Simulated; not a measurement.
Reaction (formal exchange of groups at the Si–B bond): `B[SiH2]C` + `BO` → `C[SiH2]BO` + BH₃

Gas-phase electronic energies from the program, PBE0-D4/def2-TZVP geometries. CCSD(T)/CBS adds triple-zeta CCSD(T) − MP2 to the extrapolated MP2 energy (def2 sets, frozen cores). This one scheme is used for every species. DFT in def2-TZVPP. One conformer a species, not always the lowest.

**Question.** Is it downhill or uphill in electronic energy at CCSD(T)/CBS, and by how much? (An estimate is asked.)

**Answer.** The calculation gave: Uphill: ΔE = +0.06 eV.

**Question.** What do these levels give: ωB97M-V, PBE, CAM-B3LYP, CCSD/def2-SVP, MP2/def2-TZVPP, CCSD/def2-TZVPP? (Best estimate.)

**Answer.** The calculation gave: ωB97M-V 0.06, PBE 0.09, CAM-B3LYP 0.07, CCSD/def2-SVP 0.07, MP2/def2-TZVPP 0.04, CCSD/def2-TZVPP 0.06 eV.

Largest T1 diagnostic among the species: 0.014.

Leaving LDA and LC-ωPBE aside and taking each functional with its dispersion term where it has one, the values, not all of them listed here, spread over 0.04 eV, from ωB97X-V to B97M-V.

Wall times of runs on species here (4 to 11 atoms): CCSD(T)/def2-SVP single point (4 runs), 0.3 to 4.3 s each; PBE0-D4/def2-TZVP vibrational analysis (4 runs), 3.5 s to 2.9 min each. They ran on 2 threads of Arm Neoverse V1 or Arm Neoverse V2 (where recorded). Some hosts were shared, so the times are rough. The program was a development build.
